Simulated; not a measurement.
Program: an electronic-structure code.

The input (input.yaml):

```yaml
crystal:
  periodic: [false, false, false]
  atoms:
    - { symbol: C, position_ang: [0.013929, -0.087642, 1.939384] }
    - { symbol: C, position_ang: [0.891668, -0.493028, 0.772848] }
    - { symbol: O, position_ang: [1.65661, 0.645236, 0.398115] }
    - { symbol: Si, position_ang: [-0.114189, -1.082859, -0.751695] }
    - { symbol: Sn, position_ang: [-1.173952, 1.029478, -1.754423] }
    - { symbol: H, position_ang: [-0.693812, 0.705431, 1.651036] }
    - { symbol: H, position_ang: [0.638013, 0.305214, 2.757392] }
    - { symbol: H, position_ang: [-0.561269, -0.945174, 2.318966] }
    - { symbol: H, position_ang: [1.557366, -1.315291, 1.106633] }
    - { symbol: H, position_ang: [2.298272, 0.381778, -0.270299] }
    - { symbol: H, position_ang: [-1.114691, -2.143105, -0.406405] }
    - { symbol: H, position_ang: [0.84159, -1.662807, -1.752795] }
    - { symbol: H, position_ang: [0.004663, 1.933019, -2.609926] }
    - { symbol: H, position_ang: [-2.441751, 0.653465, -2.849644] }
    - { symbol: H, position_ang: [-1.824248, 2.025285, -0.519986] }
basis:
  gaussian: { orbitals: def2-SVP }
hamiltonian:
  xc: pbe0
  dispersion: d4
neb:
  order_check: false
  images: 7
  f_tol: 0.05
  max_iterations: 8
  final_atoms:
    - { symbol: C, position: [-0.00547609, -0.12526596, 1.93810801] }
    - { symbol: C, position: [0.86355117, -0.54621677, 0.77039622] }
    - { symbol: O, position: [1.68170176, 0.56383408, 0.4254991] }
    - { symbol: Si, position: [-0.15554597, -1.06058905, -0.77259776] }
    - { symbol: Sn, position: [-1.11329493, 1.11410548, -1.74468185] }
    - { symbol: H, position: [-0.62259922, -0.96332917, 2.29513135] }
    - { symbol: H, position: [-0.6737718, 0.70483372, 1.66030608] }
    - { symbol: H, position: [0.62837363, 0.22200906, 2.76919466] }
    - { symbol: H, position: [1.48810308, -1.40463087, 1.09306029] }
    - { symbol: H, position: [2.31932566, 0.28430175, -0.24044406] }
    - { symbol: H, position: [-1.2056096, -2.08019623, -0.4536066] }
    - { symbol: H, position: [0.77935296, -1.6648534, -1.77867816] }
    - { symbol: H, position: [0.11254861, 1.97872697, -2.5729211] }
    - { symbol: H, position: [-2.38238215, 0.81351253, -2.86082899] }
    - { symbol: H, position: [-1.73607812, 2.11275787, -0.4987362] }
  initial_path: idpp
```

Launched with:

```bash
$ dft run input.yaml --threads 2 --pin off --max-ram 3072MiB --backend cpu --events-out ev --progress --plain --runs-dir out
```

**Question.** What happens when this is run?

**Answer.** The input was rejected before any iteration.

```
Error: 15 input errors — fix all and re-run
  1. invalid value for `neb.final_atoms`: atom 0 takes position alone, and under basis.gaussian position_ang alone
  2. invalid value for `neb.final_atoms`: atom 1 takes position alone, and under basis.gaussian position_ang alone
  3. invalid value for `neb.final_atoms`: atom 2 takes position alone, and under basis.gaussian position_ang alone
  4. invalid value for `neb.final_atoms`: atom 3 takes position alone, and under basis.gaussian position_ang alone
  5. invalid value for `neb.final_atoms`: atom 4 takes position alone, and under basis.gaussian position_ang alone
  6. invalid value for `neb.final_atoms`: atom 5 takes position alone, and under basis.gaussian position_ang alone
  7. invalid value for `neb.final_atoms`: atom 6 takes position alone, and under basis.gaussian position_ang alone
[...]
 13. invalid value for `neb.final_atoms`: atom 12 takes position alone, and under basis.gaussian position_ang alone
 14. invalid value for `neb.final_atoms`: atom 13 takes position alone, and under basis.gaussian position_ang alone
 15. invalid value for `neb.final_atoms`: atom 14 takes position alone, and under basis.gaussian position_ang alone
```

Cost: the PBE0-D4/def2-SVP path search behind this (15 atoms in its input) lasted 0.02 s of wall time on 2 threads of Intel Xeon 6975P-C (Granite Rapids). The host was shared with other jobs. The program was a development build.
